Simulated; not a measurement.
Question: Charge is removed step by step from the 5p1/2 level of I3+, starting from [Kr] 4d10 5s2 5p(1/2: 2, 3/2: 0). Level of theory: Dirac Kohn-Sham, BLYP, spin-unpolarised, spherical densities, finite nucleus; Fermi nuclear charge, rms radius 4.75 fm (a radial shooting solver on a logarithmic mesh with Libxc functionals). At the starting occupation the eigenvalue is -35.002 eV. Estimate the energy to remove one whole electron from this level, the eigenvalue at the end, and how far E(n) bends from a straight line.

Answer: Delta-SCF 40.300 eV; final eigenvalue -45.692 eV; the deviation from the straight line is -1.336 eV at 0.5 electron removed, the largest on the grid computed. Slater's transition state (half an electron removed) gives 40.277 eV. Integrating minus the eigenvalue over the occupation (Janak's theorem) gives 40.300 eV. The mean slope of the eigenvalue, de/dn, is 10.7 eV per electron. Ionisation energy of I3+ in the NIST Atomic Spectra Database: 40.36 eV (measured).

Beside tabulated values, note that spin-unpolarised runs miss the spin-polarisation part of the exchange energy of open shells.

Timing: 5 timed runs behind this needed 0.14 s of wall time each, on one thread (processor not recorded).
